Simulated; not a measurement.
propyl chloride (C₃H₇Cl), singlet, at a GFN2-xTB geometry; PBE0/6-31G.

Starting point, a job that works:

Here is a job for the program.
Input:
```yaml
crystal:
  periodic: [false, false, false]
  atoms:
    - {symbol: C, position_ang: [0.89556841, -0.62693231, 0.00894819]}
    - {symbol: C, position_ang: [2.36249557, -0.21115776, 0.02829502]}
    - {symbol: C, position_ang: [-0.00837571, 0.59425323, 0.00182904]}
    - {symbol: H, position_ang: [0.67244806, -1.23599530, 0.88678452]}
    - {symbol: H, position_ang: [0.69409767, -1.23025825, -0.87803793]}
    - {symbol: H, position_ang: [3.00106085, -1.09029661, 0.03327060]}
    - {symbol: Cl, position_ang: [-1.72614612, 0.10884623, -0.02082132]}
    - {symbol: H, position_ang: [2.60373276, 0.38459165, -0.84900501]}
    - {symbol: H, position_ang: [2.58209192, 0.37885692, 0.91510288]}
    - {symbol: H, position_ang: [0.13553048, 1.19997169, 0.89678449]}
    - {symbol: H, position_ang: [0.15739271, 1.20576508, -0.88537060]}
basis:
  gaussian:
    orbitals: 6-31G
hamiltonian:
  xc: pbe0
```

It converges to -578.37414 Eh.

Edit:
```diff
   xc: pbe0
+total_charge: 1
```

Problem. Predict the outcome of the edited job.

Solution. The charge was typed as 1. The run ends without an error, but with the wrong result: -577.97812 Eh against -578.37414 Eh for the correct input (248.5 kcal/mol). Signs: <S^2> 0.75 in place of 0.00.

Edit:
```diff
-    - {symbol: H, position_ang: [2.58209192, 0.37885692, 0.91510288]}
+    - {symbol: H, position_ang: [2.42837448, -0.03415336, 0.29433738]}
```

Problem. What does the program do after this edit?

Solution. Two atoms were placed far too close. The run ends without an error, but with the wrong result: -575.44001 Eh against -578.37414 Eh for the correct input (2.93 Eh).

Edit:
```diff
   xc: pbe0
+total_charge: 0.5
```

Problem. What happens when this is run?

Solution. The charge isn't a whole number. The program stops before any SCF cycle: `Error: invalid value for 'total_charge': a molecule in open space takes a whole number`.
